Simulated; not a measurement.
**Abstraction of Cl: C2H6ClGa + CBrCl2 → C2H6Ga + CBrCl3**

Species: C2H6ClGa `C[CH2][GaH][Cl]`, singlet; CBrCl2 `Cl[C](Cl)Br`, doublet; C2H6Ga `C[CH2][GaH]`, doublet; CBrCl3 (bromotrichloromethane) `ClC(Cl)(Cl)Br`, singlet. A radical takes Cl: the energy is the difference in strength between the Ga–Cl bond broken and the C–Cl bond made.

Shapes, held fixed at every level: PBE0-D4/def2-TZVP. Flexible molecules stand in one conformer, not always the lowest. Programs: an electronic-structure code. The zero-point and thermal change to 298 K, harmonic and unscaled (PBE0-D4/def2-TZVP), is -3.2 kJ/mol.

```csv
level,kind,ΔH(298 K) (kJ/mol),less CCSD(T)/def2-TZVPP,core time (sum over the molecules)
MP2/def2-SVP,perturbation theory,+165.9,-11.8,–
MP2/def2-TZVPP,perturbation theory,+163.2,-14.5,–
SPW92/def2-TZVPP,LDA,+158.2,-19.5,18 s
BHLYP-D4/def2-TZVPP,global hybrid,+194.4,+16.7,49 s
PBE0-D4/def2-TZVPP,global hybrid,+178.6,+0.9,45 s
r2SCAN0-D4/def2-TZVPP,global hybrid,+194.1,+16.4,83 s
CCSD(T)/def2-TZVPP,coupled cluster or CI,+177.7,0.0,31 min
```

The highest level, CCSD(T)/def2-TZVPP, gives ΔH(298 K) = +177.7 kJ/mol; the levels span +158.2 to +194.4. The column of differences is taken from that level and isn't an error. No measured value is set beside it here. Open shells run unrestricted. Relativity is left out for Br, Ga. Outer-core shells of Br, Ga are correlated in most correlated rows, in sets that cover them unevenly. Core time is wall time times threads, on shared x86 and Arm servers, and rough.

Timing: 28 timed runs behind this (inputs of 4 to 10 atoms) took 0.75 s to 3.9 min of wall time each (median 3.8 s), on 4 threads of Arm Neoverse V1 or Intel Xeon Platinum 8581C (where recorded). For example: PBE0-D4/def2-TZVPP single point (4 runs), 1.6 to 3.6 s each; CCSD(T)/def2-TZVPP single point (4 runs), 35 s to 3.9 min each. Each time covers all that its run computed. Some hosts were shared, so the times are rough. The program was a development build.
